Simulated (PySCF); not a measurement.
A geometry optimisation on [W(CCH)(CO)5]- (`C#[C][W-](<-[C-]#[O+])(<-[C-]#[O+])(<-[C-]#[O+])(<-[C-]#[O+])<-[C-]#[O+]`).

Method: PBE0-D3(BJ)/def2-SVP geometry optimisation, gas phase, def2 core potentials past Kr (PySCF 2.14.0). Start geometry: GFN2-xTB. A driver script takes a list of jobs; this job's settings line and coordinates (Å) are shown.

Input:
```
{"job": {"xc": "PBE0", "basis": "def2-SVP", "d3": "d3bj", "grid": 1, "maxiter": 30, "shake": 0.03, "kind": "geom"}, "charge": -1, "multiplicity": 1}
W      0.064820    -0.076630    -0.309060
C     -0.031900    -0.016110     1.833190
C     -0.085140    -0.010390     3.019250
H      0.063490     0.002120     4.094100
C      0.009930    -0.017740    -2.332920
O      0.014540     0.019230    -3.466450
C      2.023940    -0.009010    -0.312280
O      3.194180     0.012310    -0.397030
C     -1.993590     0.020290    -0.284240
O     -3.147760    -0.000460    -0.396870
C     -0.017420     1.982790    -0.295870
O      0.031410     3.146770    -0.374000
C     -0.087470    -1.961120    -0.355640
O     -0.058460    -3.135860    -0.378970
```

Output:
```
step   0  E = -709.45913727  max force = 0.108372
step   1  E = -709.48625593  max force = 0.025198
step   2  E = -709.48936403  max force = 0.008574
step   3  E = -709.48972950  max force = 0.002756
step   4  E = -709.48994289  max force = 0.004634
step   5  E = -709.49005414  max force = 0.002981
step   6  E = -709.49009197  max force = 0.001116
step   7  E = -709.49010250  max force = 0.000824
step   8  E = -709.49010805  max force = 0.000571
step   9  E = -709.49010844  max force = 0.000183
optimisation converged
```

Energies in Eh; «max force» is the largest Cartesian gradient component in Eh/bohr.

Q: How much energy does the optimisation release, in eV?

A: E(step 0) − E(last step) = 0.030971 Eh, which is 0.843 eV.

Q: Give the first gradient maximum in eV/Å.

A: With 1 Eh/bohr = 51.422 eV/Å, 5.573 eV/Å.

In short: final energy -709.49011 Eh after 9 steps.

Q: Where do the atoms end?

A: 0.098 Å rms from the input after alignment:
```
atom  x, y, z in Å
W1    -0.0001   -0.0018   -0.4007
C2    -0.0081   -0.0067    1.8075
C3    -0.0109   -0.0096    3.0370
H4    -0.0148   -0.0128    4.1113
C5     0.0049    0.0008   -2.4193
O6     0.0068    0.0009   -3.5818
C7     2.0546   -0.0178   -0.3301
O8     3.2053   -0.0260   -0.2879
C9    -2.0554    0.0144   -0.3411
O10   -3.2062    0.0232   -0.3053
C11    0.0170    2.0528   -0.3292
O12    0.0269    3.2034   -0.2854
C13   -0.0157   -2.0570   -0.3364
O14   -0.0238   -3.2076   -0.2956
```

Q: Estimate the wall time. Hardware: one thread of an Arm Neoverse V1, shared host with 32 logical CPUs at a one-minute load of 18. And the peak memory of the process?

A: About 6.0 min, with 1.0 GiB resident at the peak, the Python interpreter and its libraries included.
Labels such as C1 count atoms from 1, the log's own numbers from 0.
